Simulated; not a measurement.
Hf66+, 6 electrons, occupied as [He] 2s1.5 2p2 3d0.5 (fractional occupations, a model configuration). All-electron calculation, Dirac Kohn-Sham, OLYP, spin-unpolarised, spherical densities, finite nucleus; open shells fill j = l - 1/2 first; Fermi nuclear charge, rms radius 5.347 fm. Program: a radial shooting solver on a logarithmic mesh with Libxc functionals.

Radial electron density D(r) = 4 pi r^2 rho(r):

```
   r/bohr * D(r) (the largest magnitude, 92.9, reaches the edge; | marks zero)
0.0006953 | *
0.0008561 |  *
 0.001054 |   *
 0.001308 |     *
 0.001611 |       *
 0.001983 |          *
 0.002442 |             *
  0.00303 |                  *
 0.003731 |                        *
 0.004593 |                              *
 0.005656 |                                     *
 0.006963 |                                            *
 0.008642 |                                                  *
  0.01064 |                                                      *
   0.0131 |                                                      *
  0.01613 |                                                   *
  0.02002 |                                            *
  0.02465 |                                    *
  0.03035 |                              *
  0.03736 |                           *
    0.046 |                            *
  0.05709 |                             *
  0.07029 |                          *
  0.08654 |                   *
   0.1066 |           *
   0.1322 |     *
   0.1628 |  *
   0.2005 |*
   0.2468 *
   0.3039 *
   0.3771 *
   0.4643 *
```

D(r) has 2 maxima, at r = 0.0121, 0.0553 bohr, and minima at 0.0392 bohr, inside which lie 2.47 electrons.

Timing: the run behind this took 0.04 s of wall time on one thread (processor not recorded).
